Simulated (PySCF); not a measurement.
Intended: C3H7 (SMILES [CH2-]CC), charge -1, singlet, at a GFN2-xTB geometry (in this run its highest filled SCF level lies above zero, so its values depend strongly on the basis, on diffuse functions most of all), PySCF with CCSD/3-21G.

Here is a job for PySCF.
```python
from pyscf import gto, scf, cc

mol = gto.Mole()
mol.atom = '''
C     0.00186015    0.10449024    0.56640373
C    -0.00172720    1.41771511   -0.19203030
C     0.00006446   -1.22825686   -0.25191409
H    -0.88084995    0.06118922    1.22991746
H     0.88915671    0.06252487    1.22385812
H     0.00293214   -2.12288703    0.38856881
H     0.88547984    1.38891864   -0.89834554
H    -0.89370483    1.38757606   -0.89225478
H    -0.26540335   -1.24113154   -0.44340831
H     0.88062988   -1.26984023   -0.89627193
'''
mol.basis = '3-21g'
mol.charge = -1
mol.verbose = 4
mol.build()

mf = scf.RHF(mol)
mf.kernel()

mycc = cc.CCSD(mf)
mycc.kernel()
print('E(CCSD) = %.10f' % mycc.e_tot)
mf.analyze()
```

What the program printed (banner, timings and long lists left out):

```
PySCF version 2.14.0

[INPUT] verbose = 4
[INPUT] num. atoms = 10
[INPUT] num. electrons = 26
[INPUT] charge = -1
[INPUT] spin (= nelec alpha-beta = 2S) = 0
[INPUT] symmetry False subgroup None
[INPUT] Mole.unit = angstrom
[INPUT] Symbol           X                Y                Z      unit          X                Y                Z       unit  Magmom
[...]
nuclear repulsion = 82.5672113462216
number of shells = 29
number of NR pGTOs = 66
number of NR cGTOs = 41
basis = 3-21g
ecp = {}

******** <class 'pyscf.scf.hf.RHF'> ********
method = RHF
initial guess = minao
damping factor = 0
level_shift factor = 0
DIIS = <class 'pyscf.scf.diis.CDIIS'>
diis_start_cycle = 1
diis_space = 8
diis_damp = 0
SCF conv_tol = 1e-09
SCF conv_tol_grad = None
SCF max_cycles = 50
direct_scf = True
direct_scf_tol = 1e-13
Set gradient conv threshold to 3.16228e-05
Initial guess from minao.
init E= -115.539454831296
[...]
cycle= 1 E= -113.865625367229  delta_E= 1.67  |g|= 0.53  |ddm|= 3.55
[...]
cycle= 2 E= -113.939412068871  delta_E= -0.0738  |g|= 0.203  |ddm|= 0.954
[...]
cycle= 3 E= -113.950112352559  delta_E= -0.0107  |g|= 0.0368  |ddm|= 0.416
[...]
cycle= 4 E= -113.95087447733  delta_E= -0.000762  |g|= 0.00717  |ddm|= 0.155
[...]
cycle= 5 E= -113.950914672563  delta_E= -4.02e-05  |g|= 0.00259  |ddm|= 0.0446
[...]
cycle= 6 E= -113.950919550896  delta_E= -4.88e-06  |g|= 0.000847  |ddm|= 0.0181
[...]
cycle= 7 E= -113.950920383922  delta_E= -8.33e-07  |g|= 0.000192  |ddm|= 0.00909
[...]
cycle= 8 E= -113.950920432527  delta_E= -4.86e-08  |g|= 3.43e-05  |ddm|= 0.00234
[...]
cycle= 9 E= -113.950920433998  delta_E= -1.47e-09  |g|= 6.44e-06  |ddm|= 0.000365
[...]
cycle= 10 E= -113.950920434045  delta_E= -4.65e-11  |g|= 1.55e-06  |ddm|= 7.11e-05
[...]
Extra cycle  E= -113.950920434047  delta_E= -1.93e-12  |g|= 7e-07  |ddm|= 9.67e-06
converged SCF energy = -113.950920434047

******** <class 'pyscf.cc.ccsd.CCSD'> ********
CC2 = 0
CCSD nocc = 13, nmo = 41
max_cycle = 50
direct = 0
conv_tol = 1e-07
conv_tol_normt = 1e-05
diis_space = 6
diis_start_cycle = 0
diis_start_energy_diff = 1e+09
Init t2, MP2 energy = -114.227837087375  E_corr(MP2) -0.276916653328506
Init E_corr(CCSD) = -0.276916653328783
cycle = 1  E_corr(CCSD) = -0.301023678670872  dE = -0.0241070253  norm(t1,t2) = 0.0482767
cycle = 2  E_corr(CCSD) = -0.309915671879229  dE = -0.00889199321  norm(t1,t2) = 0.0168297
cycle = 3  E_corr(CCSD) = -0.313866391085608  dE = -0.00395071921  norm(t1,t2) = 0.00770999
cycle = 4  E_corr(CCSD) = -0.314534529446777  dE = -0.000668138361  norm(t1,t2) = 0.00231171
cycle = 5  E_corr(CCSD) = -0.3144966769231  dE = 3.78525237e-05  norm(t1,t2) = 0.00106853
cycle = 6  E_corr(CCSD) = -0.314468959717172  dE = 2.77172059e-05  norm(t1,t2) = 0.000414297
cycle = 7  E_corr(CCSD) = -0.314468889532801  dE = 7.01843705e-08  norm(t1,t2) = 0.000163016
cycle = 8  E_corr(CCSD) = -0.314470014634393  dE = -1.12510159e-06  norm(t1,t2) = 4.85972e-05
cycle = 9  E_corr(CCSD) = -0.314468928473204  dE = 1.08616119e-06  norm(t1,t2) = 1.80964e-05
cycle = 10  E_corr(CCSD) = -0.314468766410309  dE = 1.62062895e-07  norm(t1,t2) = 7.16186e-06
cycle = 11  E_corr(CCSD) = -0.314468530698014  dE = 2.35712296e-07  norm(t1,t2) = 2.56758e-06
cycle = 12  E_corr(CCSD) = -0.314468474151319  dE = 5.65466945e-08  norm(t1,t2) = 1.04372e-06
CCSD converged
E(CCSD) = -114.2653889081982  E_corr = -0.3144684741513194
E(CCSD) = -114.2653889082
**** SCF Summaries ****
Total Energy =                        -113.950920434046907
Nuclear Repulsion Energy =              82.567211346221598
One-electron Energy =                 -318.977147555739009
Two-electron Energy =                  122.459015775470505
Two-electron Coulomb Energy =          141.027936587681580
DFT Exchange-Correlation Energy =      -18.568920812211076
HOMO-LUMO gap [eV] =                    12.500446775284512
**** MO energy ****
[...]
 ** Mulliken pop on meta-lowdin orthogonal AOs  **
 ** Mulliken pop  **
 ** Mulliken atomic charges  **
charge of    0C =     -0.05613
charge of    1C =     -0.69974
charge of    2C =     -0.55656
charge of    3H =      0.02370
charge of    4H =      0.02071
charge of    5H =      0.08482
charge of    6H =     -0.05164
charge of    7H =     -0.05087
charge of    8H =      0.17145
charge of    9H =      0.11428

WARN: System has nonzero charge -1; the dipole moment is origin-dependent.
Location of origin: [0. 0. 0.]

Dipole moment(X, Y, Z, Debye):  0.11158, -5.90532,  0.07097
```

What went wrong, and how is it mended?

Atom 9 was placed far too close to atom 3. The run ends without an error, but with the wrong result: -114.26539 Eh against -117.20572 Eh for the correct input (2.94 Eh). Signs: nuclear repulsion 82.57 Eh in place of 74.93 Eh. Mend: move it back to a bonding distance.
```diff
-H    -0.26540335   -1.24113154   -0.44340831
+    H    -0.88482823   -1.27117245   -0.89022816
```
